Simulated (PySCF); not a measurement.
The PySCF input:
```python
from pyscf import gto, scf, dft

mol = gto.M(
    atom='''
O     0.067350    0.705452   -0.040791
O     0.028328   -0.596001   -0.020358
H    -0.765423   -0.875604    0.489191
''',
    basis='def2-svp',
    charge=0,
    spin=1,
    verbose=4,
)

mf = dft.UKS(mol)
mf.xc = 'r2scan'
mf.kernel()
```

**Question.** What is the computed nuclear repulsion energy (R2SCAN/def2-SVP (PySCF))?

**Answer.** 32.5822 Eh

**Question.** What HOMO energy (the highest occupied level of either spin) does R2SCAN/def2-SVP give?

**Answer.** -6.11 eV

**Question.** What is the computed number of basis functions (R2SCAN/def2-SVP)?

**Answer.** 33

**Question.** What is the computed dipole moment (R2SCAN/def2-SVP)?

**Answer.** 2.33 D

The HOMO energy and dipole moment belong to the state on which the SCF converged, which isn't shown to be the lowest.
